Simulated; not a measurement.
The gradient vanishes at this geometry of C3H7Al.

```xyz
11

C      1.7889    -0.7129     0.3994
C      1.4541     0.4931    -0.0964
Al    -0.4089     1.0015    -0.4197
C     -1.8445    -0.2793    -0.0139
H      1.0334    -1.4677     0.6456
H      2.8259    -1.0163     0.5877
H      2.2857     1.1786    -0.3102
H     -0.7308     2.4555    -1.0110
H     -1.7294    -1.2094    -0.5943
H     -1.8337    -0.5730     1.0484
H     -2.8407     0.1297    -0.2358
```
Charge 0, spin multiplicity 1.

Task: Minimum or saddle, according to PBE/def2-TZVP, restricted?

Result: First-order saddle, 48i cm⁻¹. Harmonic wavenumbers (cm⁻¹): 48i, 96, 116, 288, 312, 459, 553, 579, 652, 656, 743, 967, 976, 1031, 1177, 1245, 1393, 1400, 1402, 1582, 1849, 2959, 3016, 3026, 3029, 3050, 3092. The lowest imaginary mode moves mainly H9, H10, H11. Stepping along it and relaxing lowers the energy by 0.56 kJ/mol: the bonds are kept (that point against this one: another conformation, C–Al–C–H torsions 6/116/127/180° against 59/60/180°), and the point group is then C1 (minimum). The multiplicity was held at 1; other spin states were not compared, and one may lie lower.
